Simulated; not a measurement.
Reaction (ligand exchange at the Si–C bond): `O=C([SiH3])O[SiH3]` + `C=CCN` → `C=CCN[SiH3]` + `O=CO[SiH3]`

Program: an electronic-structure code. Geometries: PBE0-D4/def2-TZVP. ΔE: electronic, gas phase. CCSD(T)/CBS is the MP2 limit (def2-TZVPP, def2-QZVPP) plus CCSD(T) − MP2 in def2-TZVPP, frozen cores. One conformer a species, not always the lowest.

`O=C([SiH3])O[SiH3]`:

```xyz
11

O     1.086    0.519   -0.973
C     0.031    0.322   -0.423
Si   -1.604    1.137   -1.021
O    -0.070   -0.482    0.644
Si    1.360   -1.219    1.195
H    -1.396    2.603   -0.964
H    -1.810    0.701   -2.422
H    -2.746    0.732   -0.169
H     2.336   -0.195    1.628
H     0.891   -2.013    2.353
H     1.922   -2.103    0.151
```

`C=CCN`:

Cartesian coordinates in Å:
```
C -1.676 0.643 -0.492
C -0.747 0.100 0.279
C 0.724 0.203 0.050
N 1.333 -1.122 -0.023
H -2.731 0.551 -0.263
H -1.413 1.203 -1.384
H -1.050 -0.460 1.163
H 1.154 0.834 0.847
H 0.906 0.721 -0.896
H 2.339 -1.040 -0.113
H 1.160 -1.633 0.834
```

`C=CCN[SiH3]`:

Z-matrix (Å, degrees):
```
C
C 1 1.496
N 1 1.451 2 113.2
H 1 1.097 2 109.4 3 123.7
H 1 1.097 2 109.5 3 -120.3
C 2 1.325 1 124.2 3 -121.1
H 2 1.088 1 115.8 3 57.2
Si 3 1.717 1 123.8 2 -95.9
H 3 1.008 1 112.9 2 58.3
H 6 1.086 2 121.2 1 -1.1
H 6 1.084 2 121.9 1 179.2
H 8 1.495 3 115.4 1 65.3
H 8 1.485 3 107.4 1 -174.3
H 8 1.488 3 108.5 1 -54.2
```

`O=CO[SiH3]`:

Cartesian coordinates in Å:
```
O -0.722 -1.697 -0.247
C -1.050 -0.681 -0.791
O -0.489 0.504 -0.566
Si 0.775 0.574 0.566
H -1.853 -0.609 -1.538
H 1.144 2.007 0.556
H 0.288 0.166 1.901
H 1.908 -0.264 0.118
```

```csv
species,CCSD(T)/CBS(def2) energy (Eh)
`O=C([SiH3])O[SiH3]`,-770.18754
`C=CCN`,-173.03981
`C=CCN[SiH3]`,-463.33924
`O=CO[SiH3]`,-479.91321
```

(1) Work out ΔE.

Largest T1 diagnostic among the species: 0.016.

## Answers

(1) ΔE = (-463.33924) + (-479.91321) − (-770.18754) − (-173.03981) = -0.02510 Eh = -0.68 eV.

In def2-TZVPP, CCSD(T) changes the Hartree–Fock value by +0.13 eV (the triples alone add +0.03 eV) and MP2 changes it by +0.07 eV. From PBE to PBE0 (25 % exact exchange), in def2-TZVPP and without D4, ΔE moves by −0.07 eV.

Wall times of runs on species here (8 to 14 atoms): PBE0-D4/def2-TZVPP single point (4 runs), 1.9 to 4.2 s each; MP2/def2-QZVPP single point (4 runs), 14 to 49 s each; PBE0-D4/def2-TZVP relaxation (4 runs), 14 to 67 s each; PBE0-D4/def2-TZVP vibrational analysis (3 runs), 78 s to 4.2 min each; CCSD(T)/def2-TZVPP single point (4 runs), 48 s to 5.4 min each. They ran on 2 to 4 threads of Arm Neoverse V1 or Arm Neoverse V2 (where recorded). Some hosts were shared, and the program was a development build.
